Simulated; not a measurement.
A set of 12 reactions (group exchange), with CCSD(T)/CBS values in kJ/mol:

| reaction | ΔE |
| --- | --- |
| `CNCSS` + `CO[SiH2][AlH2]` → `CO[SiH2][AlH][CH3]` + `NCSS` | -67.6 |
| `[SiH3][N]1[CH2][AlH]1` + `BB(C)Cl` → `CB(Cl)B[SiH3]` + `[CH2]1[NH][AlH]1` | 75.2 |
| `[CH3][AlH][SiH2][SnH3]` + `CCCl` → `[CH3][AlH][CH2]CCl` + `[SiH3][SnH3]` | 24.0 |
| `BO[SiH](S)Cl` + `C=CCF` → `FC[SiH](S)Cl` + `BOC=C` | 155.7 |
| `[SiH3]C[CH2][GeH3]` + `[Cl][SnH]([Cl])[Cl]` → `[SiH3][Sn]([Cl])([Cl])[Cl]` + `C[CH2][GeH3]` | -54.7 |
| `[F][Ga]([SiH3])[Cl]` + `N[SiH2]CCF` → `N[SiH2][Ga]([F])[SiH3]` + `FCCCl` | 180.6 |
| `B[AsH]C[SiH3]` + `N=CCF` → `[SiH3]C[AsH2]` + `BC(=N)CF` | 34.9 |
| `BC(B)[SiH3]` + `CNCSC` → `CNCS[SiH3]` + `BC(B)C` | -23.9 |
| `FCCF` + `CCl` → `FCCCCl` + H–F | -63.2 |
| `C=NBC[SiH3]` + `C#C` → `C#CBN=C` + `C[SiH3]` | -35.5 |
| `C[SiH](C)CCl` + `C=CC(=C)CF` → `C[SiH](F)CCl` + `C=CC(=C)CC` | -185.3 |
| `CBOCC` + `[AlH2][SiH2][SiH3]` → `CB[SiH2][SiH2][AlH2]` + `CCO` | 162.6 |

Computed with an electronic-structure code on PBE0-D4/def2-TZVP structures; ΔE is electronic, products minus reactants. CBS: MP2 limit from def2 TZ/QZ plus the TZ coupled-cluster correction, frozen cores. This one scheme is used for every species. Functionals use def2-TZVPP. B3LYP here is the variant with VWN-RPA as its local correlation; programs differ in this. def2 core potentials past Kr. For As, Ga, Ge, Sn outer-core shells are correlated without core-valence functions, which leaves a few kJ/mol of doubt a bond. Scalar relativity is left out up to krypton. One conformer a species, not always the lowest.

Question: Give the mean, mean absolute and largest difference (level minus CCSD(T)/CBS, kJ/mol) for: PBE-D4, r2SCAN-D4, B3LYP-D4, ωB97X-V, ωB97M-V, B2PLYP, PBE0, HF/def2-TZVPP, MP2/def2-TZVPP, SCS-MP2/def2-TZVPP, CCSD/def2-TZVPP, CCSD(T)/def2-TZVPP, MP2/def2-QZVPP, MP2/CBS(def2). (An estimate is asked.)

Answer: The calculation gave: 
```json
{"level": "PBE-D4", "mean": "-4.1", "mean absolute": "10.9", "largest": "-23.9"}
{"level": "r2SCAN-D4", "mean": "-0.5", "mean absolute": "4.8", "largest": "14.7"}
{"level": "B3LYP-D4", "mean": "-0.4", "mean absolute": "6.5", "largest": "17.3"}
{"level": "ωB97X-V", "mean": "1.4", "mean absolute": "4.7", "largest": "15.6"}
{"level": "ωB97M-V", "mean": "1.0", "mean absolute": "4.6", "largest": "12.1"}
{"level": "B2PLYP", "mean": "1.3", "mean absolute": "5.5", "largest": "16.2"}
{"level": "PBE0", "mean": "-1.2", "mean absolute": "7.3", "largest": "15.1"}
{"level": "HF/def2-TZVPP", "mean": "7.7", "mean absolute": "14.6", "largest": "33.0"}
{"level": "MP2/def2-TZVPP", "mean": "1.5", "mean absolute": "4.9", "largest": "12.8"}
{"level": "SCS-MP2/def2-TZVPP", "mean": "2.6", "mean absolute": "5.8", "largest": "12.5"}
{"level": "CCSD/def2-TZVPP", "mean": "2.3", "mean absolute": "3.4", "largest": "7.6"}
{"level": "CCSD(T)/def2-TZVPP", "mean": "1.5", "mean absolute": "2.1", "largest": "4.4"}
{"level": "MP2/def2-QZVPP", "mean": "0.7", "mean absolute": "5.1", "largest": "11.4"}
{"level": "MP2/CBS(def2)", "mean": "0.0", "mean absolute": "5.2", "largest": "-10.8"}
```

The largest T1 diagnostic in the set is 0.016, for `C#CBN=C` (customary mark 0.02).

CCSD(T)/CBS is a level of theory with its own doubt, and the functionals carry their triple-zeta basis error, so these figures describe this set and don't rank the functionals.

Wall times of runs on species here (2 to 16 atoms): PBE-D4/def2-TZVPP single point (48 runs), 0.2 to 7.5 s each on 2 to 4 threads, plus one NVIDIA H100 GPU for 3 of the runs; r2SCAN-D4/def2-TZVPP single point (48 runs), 0.5 to 8.5 s each on 2 to 4 threads, plus one NVIDIA H100 GPU for 3 of the runs; B97M-V/def2-TZVPP single point (30 runs), 0.45 to 17 s each on 2 to 4 threads, plus one NVIDIA H100 GPU for one of the runs; wB97M-V/def2-TZVPP single point (48 runs), 0.55 to 21 s each on 2 to 4 threads, plus one NVIDIA H100 GPU for 3 of the runs; PBE0-D4/def2-TZVP relaxation (48 runs), 0.76 s to 2.7 min each on 2 to 4 threads, plus one NVIDIA H100 GPU for 3 of the runs; CCSD(T)/def2-TZVPP single point (48 runs), 0.25 s to 20 min each on 2 to 4 threads, plus one NVIDIA H100 GPU for 5 of the runs. They ran on various AMD EPYC, Arm Neoverse and Intel Xeon processors (where recorded). Some hosts and some GPUs were shared with other jobs. The program was a development build.
